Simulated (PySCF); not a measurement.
The group X on ethynyl-X is varied. All species are isolated molecules in the gas phase. One relaxed conformer stands for each flexible species; it need not be the lowest. Strings in code marks are SMILES.

Calculation: ωB97X-D3(BJ)/def2-TZVP // B3LYP-D3(BJ)/def2-TZVP (PySCF). Excitations are Tamm–Dancoff values on a coarser integration grid. The basis has no diffuse functions, so Rydberg states are missing or too high.

```csv
species,S1 oscillator strength,HOMO (eV),T1 excitation (TDA) (eV),S1–T1 gap (TDA) (eV)
X = acetyl (`C#CC(C)=O`),0.000,-10.45,3.63,0.56
X = silyl,0.000,-10.78,–,–
X = mercapto (`C#CS`),…,…,4.69,0.36
X = ethynyl,0.000,…,–,–
X = methylsulfinyl,0.004,-9.48,4.62,0.51
X = selanyl,0.000,…,4.48,…
X = fluoromethyl (`C#CCF`),…,-10.70,5.49,0.71
X = siloxy,0.007,…,5.96,0.70
```

Complete the blanks.


- X = mercapto (`C#CS`), S1 oscillator strength: 0.000
- X = mercapto (`C#CS`), HOMO (eV): -9.32
- X = ethynyl, HOMO (eV): -9.98
- X = selanyl, HOMO (eV): -9.13
- X = selanyl, S1–T1 gap (TDA) (eV): 0.38
- X = fluoromethyl (`C#CCF`), S1 oscillator strength: 0.000
- X = siloxy, HOMO (eV): -9.75
